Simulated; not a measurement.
Reactions of H$_{5}$N$_{2}$Sb, SMILES `[NH2][SbH][NH2]`.

Computed with an electronic-structure code on PBE0-D4/def2-TZVP structures; ΔE is electronic, products minus reactants. CBS: MP2 limit from def2 TZ/QZ plus the TZ coupled-cluster correction, frozen cores. This one scheme is used for every species, atoms too. DFT in def2-TZVPP. Open shells (•) are unrestricted, without spin–orbit coupling. def2 core potentials past Kr. Bonds to Sb are less sure, by a few kJ/mol each and by 10 to 20 or more in all where they break to atoms, as the def2 sets lack core-valence functions. One conformer a species, not always the lowest.

```json
{"reaction": "`[NH2][SbH][NH2]` + CH₄ → `[CH3][SbH][NH2]` + NH₃", "CCSD(T)/CBS(def2) (eV)": "?"}
{"reaction": "`[NH2][SbH][NH2]` + H₂O → `[NH2][SbH][OH]` + NH₃", "CCSD(T)/CBS(def2) (eV)": "?"}
{"reaction": "`[NH2][SbH][NH2]` + CH₃OH → `C[O][SbH][NH2]` + NH₃", "CCSD(T)/CBS(def2) (eV)": "-0.38"}
{"reaction": "`[NH2][SbH][NH2]` → 5 H• + 2 N• + Sb•", "CCSD(T)/CBS(def2) (eV)": "24.27"}
{"reaction": "`[NH2][SbH][NH2]` + H₂S → `[NH2][SbH][SH]` + NH₃", "CCSD(T)/CBS(def2) (eV)": "?"}
{"reaction": "`[NH2][SbH][NH2]` + `C[O][AlH][SiH2]S` → `C[O][SbH][NH2]` + `[NH2][AlH][SiH2]S`", "CCSD(T)/CBS(def2) (eV)": "0.06"}
{"reaction": "`[NH2][SbH][NH2]` + SiH₄ → `[NH2][SbH][SiH3]` + NH₃", "CCSD(T)/CBS(def2) (eV)": "-0.37"}
{"reaction": "`[NH2][SbH][NH2]` + `C=C[Si](O)(O)S` → `[NH2][SbH][SH]` + `C=C[Si](N)(O)O`", "CCSD(T)/CBS(def2) (eV)": "-0.70"}
{"reaction": "`[NH2][SbH][NH2]` + `CC[Si]S` → `[NH2][SbH][SH]` + `CC[Si]N`", "CCSD(T)/CBS(def2) (eV)": "-0.74"}
{"reaction": "`[NH2][SbH][NH2]` + `B[SiH2]C[SiH3]` → `[NH2][SbH][SiH3]` + `B[SiH2]CN`", "CCSD(T)/CBS(def2) (eV)": "0.68"}
```

(1) Fill in the missing values. (Best estimate.)

Largest T1 diagnostic: 0.014, for `[NH2][SbH][OH]`.

Answers

(1) The calculation gave: `[NH2][SbH][NH2]` + CH₄ → `[CH3][SbH][NH2]` + NH₃: +0.13 eV; `[NH2][SbH][NH2]` + H₂O → `[NH2][SbH][OH]` + NH₃: -0.29 eV; `[NH2][SbH][NH2]` + H₂S → `[NH2][SbH][SH]` + NH₃: -0.69 eV.

Wall-clock times of runs on species here (3 to 13 atoms): PBE0-D4/def2-TZVPP single point (20 runs), 0.2 to 6 s each on 2 to 4 threads, plus one NVIDIA H100 GPU for 2 of the runs; PBE0-D4/def2-TZVP vibrational analysis (16 runs), 0.8 s to 6.8 min each on 2 to 4 threads. They ran on various AMD EPYC, Arm Neoverse and Intel Xeon processors (where recorded). Some hosts and some GPUs were shared, so the times are rough. The program was a development build.
